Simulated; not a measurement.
C2H7AlO can be A, `[CH3][Al]([CH3])[OH]`, or B, `CO[CH2][AlH2]`.

Computed with an electronic-structure code on PBE0-D4/def2-TZVP structures; ΔE is electronic, products minus reactants. CCSD(T)/CBS is the MP2 limit (def2-TZVPP, def2-QZVPP) plus CCSD(T) − MP2 in def2-TZVPP, frozen cores. DFT in def2-TZVPP. Each species was taken in one conformer, which may not be the lowest.

Question: Which isomer does CCSD(T)/CBS put lower? Give the gap. (Estimate.)

Answer: The calculation gave: A, by 83.9 kcal/mol.

Question: Give E(B) − E(A) in kcal/mol with r2SCAN-D4, LDA (SPW92), MP2/def2-TZVPP, HF/def2-TZVPP, PBE-D4, ωB97M-V, BLYP-D4. (Estimate.)

Answer: The calculation gave: r2SCAN-D4 84.0, LDA (SPW92) 79.4, MP2/def2-TZVPP 86.3, HF/def2-TZVPP 77.8, PBE-D4 80.0, ωB97M-V 82.3, BLYP-D4 79.5. None reverses the order clearly.

Question: Does the order hold for the free energy at 298.15 K (harmonic terms from PBE0-D4)? (An estimate is asked.)

Answer: The calculation gave: Yes: G(B) − G(A) = +83.9 kcal/mol, for one conformer each. Modes under 60 cm⁻¹, often nearly free rotors, make the harmonic entropy too high.

Largest T1 diagnostic: 0.011.

At CCSD(T), def2-SVP lies −9.2 kcal/mol from the extrapolated value and def2-TZVPP −1.5 kcal/mol. Leaving LDA and LC-ωPBE aside and taking each functional with its dispersion term where it has one, the values, not all of them listed here, spread over 6.0 kcal/mol, from revPBE-D4 to r2SCAN0-D4.

Wall-clock times of runs on species here (11 atoms): revPBE-D4/def2-TZVPP single point (2 runs), 2.7 to 4.5 s each; PBE0-D4/def2-TZVPP single point (2 runs), 4.2 to 6.5 s each; wB97M-V/def2-TZVPP single point (2 runs), 17 to 25 s each; CCSD(T)/def2-TZVPP single point (2 runs), 3.5 to 7.8 min each. They ran on 2 threads of Arm Neoverse V1 (where recorded). Some hosts were shared, so the times are rough. The program was a development build.
